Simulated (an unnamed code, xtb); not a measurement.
Bond length: GFN2-xTB against PBE0 for 12 species with Si–H bonds (Å; each level at its own relaxed geometries; xtb for GFN2-xTB; the unnamed code for the rest; where no basis is named, def2-TZVP; DFT functionals carry a dispersion term only where D3 is named).

| species | quantity | GFN2-xTB | PBE | PBE0 | GFN2-xTB − PBE0 |
|---|---|---|---|---|---|
| C2H4OSi2, bonds 1 C–C, 2 C–H, 2 C–Si, 2 H–Si, 2 O–Si (Cs), singlet | mean Si–H bond | 1.459 | 1.496 | 1.486 | -0.027 |
| silole (SMILES C1=C[SiH2]C=C1), singlet | mean Si–H bond | 1.464 | 1.498 | 1.489 | -0.025 |
| CH6F2Si2 (SMILES F[SiH2][C@H](F)[SiH3]), singlet | mean Si–H bond | 1.458 | 1.493 | 1.484 | -0.025 |
| CH7NSi (SMILES NC[SiH3]), singlet | mean Si–H bond | 1.464 | 1.497 | 1.488 | -0.024 |
| GeH2(SiH3)2, singlet | mean Si–H bond | 1.464 | 1.496 | 1.487 | -0.023 |
| C2H9ClSi2 (SMILES [SiH3][SiH2]CCCl), singlet | mean Si–H bond | 1.467 | 1.498 | 1.489 | -0.022 |
| CH9NSi2 (SMILES N[SiH2]C[SiH3]), singlet | mean Si–H bond | 1.468 | 1.499 | 1.490 | -0.022 |
| H8O3Si3 (SMILES O[Si](O)([SiH3])O[SiH3]), singlet | mean Si–H bond | 1.466 | 1.496 | 1.486 | -0.020 |
| C2H6Cl2Si2, C=[SiH]C[SiH](Cl)Cl (C1), singlet | mean Si–H bond | 1.456 | 1.486 | 1.476 | -0.020 |
| C2H3FSi (SMILES FC#C[SiH3]), singlet | mean Si–H bond | 1.463 | 1.493 | 1.483 | -0.020 |
| C2H5ClSi2 (SMILES [SiH3][SiH2]C#CCl), singlet | mean Si–H bond | 1.467 | 1.497 | 1.487 | -0.020 |
| Cl2H6Si3 (SMILES [SiH3][Si@H](Cl)[SiH2]Cl), singlet | mean Si–H bond | 1.467 | 1.495 | 1.486 | -0.019 |

Over these rows GFN2-xTB lies above PBE0 in 0 and below it in 12. Mean signed difference -0.022 Å (median -0.022), mean absolute 0.022 Å. Range: -0.027 (C2H4OSi2, bonds 1 C–C, 2 C–H, 2 C–Si, 2 H–Si, 2 O–Si (Cs), singlet) to -0.019 (Cl2H6Si3 (SMILES [SiH3][Si@H](Cl)[SiH2]Cl), singlet); nearest: Cl2H6Si3 (SMILES [SiH3][Si@H](Cl)[SiH2]Cl), singlet.

PBE0 is itself an approximate functional, so these are differences between two approximations. How the rows were picked: each rests on the lowest structure that PBE0 found for a species, here main-group singlets alone whose bonds of this kind lie within 0.06 Å of each other, and only if it has the bonds drawn (isomer and cluster sets apart). 142 such values of this class stand on points that pass the checks (modes over 15 cm⁻¹, clear bonding, no singlet with degenerate open orbitals and, where defined, T1 under 0.022 for singlets or 0.03 for open shells and <S²> within 0.1 of the pure value); species with a large T1 in CCSD(T) are not taken. For 77 of them GFN2-xTB reaches like points (same bonds, angles within 12°, torsions within 30°, angle sums at three-coordinate atoms within 8°) that pass too; the other 65 are left out, so the spread may be understated. These 12, one a species, are a random draw from those not tabulated elsewhere. Differences are taken before rounding.
